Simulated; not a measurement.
Es LXVIII, configuration [Ar] 3d10 4s2 4p2. Calculated with a radial shooting solver on a logarithmic mesh with Libxc functionals: Dirac Kohn-Sham, BLYP, spin-unpolarised, spherical densities, finite nucleus; open shells fill j = l - 1/2 first; Fermi nuclear charge, rms radius 5.85 fm (estimated from 0.836 A^(1/3) + 0.57 fm).

Radial electron density D(r) = 4 pi r^2 rho(r):

r (bohr)  D(r) (e/bohr)
0.001308          47.36
0.001663          61.70
0.002097          78.17
0.002666          97.45
0.003362          117.1
0.004274          136.5
0.005434          151.9
0.006853          160.0
0.008711          159.3
0.01099           151.1
0.01397           140.7
0.01761           138.3
0.02239           150.7
0.02824           173.3
0.0359            189.0
0.04563           179.3
0.05755           154.0
0.07316           145.1
0.09226           162.5
0.1173            164.5
0.1479            120.9
0.188             65.74
0.2371            37.24
0.3015            19.33
0.3832            5.487
0.4833           0.6672
0.6144          0.02432
0.7748        0.0002545

D(r) has 3 maxima, at r = 0.00760, 0.0374, 0.106 bohr, and minima at 0.0165, 0.0692 bohr, inside which lie 2.15, 10.84 electrons.

Cost: the run behind this needed 0.08 s of wall time on one thread (processor not recorded).
